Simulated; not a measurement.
CH$_{3}$Cl$_{3}$SSn, SMILES `C[S][Sn]([Cl])([Cl])[Cl]`. The species carries charge 0 and has multiplicity 1. Sn takes the def2 core potential. All single points use the PBE0-D4/def2-TZVP geometry. It is one conformer, not always the lowest.

```xyz
9

C     0.201    0.783   -1.481
S    -0.664    1.347    0.018
Sn   -0.273   -0.545    1.368
Cl   -1.119   -2.463    0.401
Cl   -1.224   -0.277    3.441
Cl    1.986   -0.945    1.630
H     1.261    0.622   -1.290
H    -0.258   -0.117   -1.888
H     0.089    1.594   -2.200
```

Task: What is the dipole moment at B3LYP/def2-TZVPP? (Estimate.)

Result: The calculation gave: 2.76 D, with components (0.31, 1.31, -2.42) D in this frame, pointing from negative to positive charge.

Task: And with PBE, r2SCAN, ωB97M-V? (An estimate is asked.)

Result: The calculation gave: PBE 2.74 D, r2SCAN 2.82 D, ωB97M-V 2.69 D.

Task: Give the Mulliken charges with B3LYP, ωB97M-V, r2SCAN in def2-TZVPP. (Best estimate.)

Result: Computed: 
```
atom  B3LYP  ωB97M-V  r2SCAN
  C1  -0.28    -0.34   -0.15
  S2  -0.25    -0.19   -0.26
 Sn3   1.07     0.93    1.07
 Cl4  -0.32    -0.29   -0.33
 Cl5  -0.31    -0.27   -0.31
 Cl6  -0.32    -0.29   -0.33
  H7   0.14     0.16    0.10
  H8   0.14     0.16    0.10
  H9   0.13     0.14    0.09
```

B3LYP here is the variant with VWN-RPA as its local correlation; programs differ in this.

Wall times of runs on this molecule (9 atoms): PBE0-D4/def2-TZVPP single point, 8 s; B97M-V/def2-TZVPP single point, 17 s; wB97M-V/def2-TZVPP single point, 24 s; PBE0-D4/def2-TZVP relaxation, 69 s; PBE0-D4/def2-TZVP vibrational analysis, 5.5 min. They ran on 4 threads of Arm Neoverse V2. The hosts were shared, so the times are rough. The program was a development build.
